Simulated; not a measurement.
`C[CH2][InH][F]` + `O[SiH2]C[SiH2]O` → `C[CH2][InH2]` + `O[SiH2]C[SiH](O)F`  (redistribution)

Calculated with an electronic-structure code (gas phase, PBE0-D4/def2-TZVP geometries, no zero-point term in ΔE). CCSD(T)/CBS adds triple-zeta CCSD(T) − MP2 to the extrapolated MP2 energy (def2 sets, frozen cores). Functionals use def2-TZVPP. Elements past krypton have def2 core potentials. For In outer-core shells are correlated without core-valence functions, which leaves a few kJ/mol of doubt a bond. Each species was taken in one conformer, which may not be the lowest.

(1) Is it downhill or uphill in electronic energy at CCSD(T)/CBS, and by how much? (Estimate.)

(2) What do these levels give: r2SCAN-D4, PBE0-D4, ωB97X-V, ωB97M-V, r2SCAN, HF/def2-TZVPP, MP2/def2-TZVPP, CCSD/def2-TZVPP, CCSD(T)/def2-TZVPP, HF/def2-QZVPP, SCS-MP2/def2-QZVPP, HF/CBS(def2)? (Estimate.)

Largest T1 diagnostic among the species: 0.014.

Answers

(1) The calculation gave: Downhill: ΔE = -71.2 kJ/mol.

(2) The program gave: r2SCAN-D4 -71.9, PBE0-D4 -74.0, ωB97X-V -73.2, ωB97M-V -79.0, r2SCAN -71.6, HF/def2-TZVPP -86.7, MP2/def2-TZVPP -77.5, CCSD/def2-TZVPP -81.6, CCSD(T)/def2-TZVPP -79.1, HF/def2-QZVPP -86.1, SCS-MP2/def2-QZVPP -71.6, HF/CBS(def2) -86.0 kJ/mol.

From PBE to PBE0 (25 % exact exchange), in def2-TZVPP and without D4, ΔE moves by −10.6 kJ/mol. In def2-TZVPP, CCSD(T) changes the Hartree–Fock value by +7.6 kJ/mol (the triples alone add +2.5 kJ/mol) and MP2 changes it by +9.2 kJ/mol.

Wall-clock times of runs on species here (10 to 13 atoms): PBE0-D4/def2-TZVPP single point (4 runs), 2.2 to 12 s each on 2 to 4 threads, plus one NVIDIA H100 GPU for 2 of the runs; PBE0-D4/def2-TZVP vibrational analysis (2 runs), 91 s to 2.1 min each on 4 threads. The processor was AMD EPYC 7R13 (where recorded). Some hosts and some GPUs were shared with other jobs. The program was a development build.
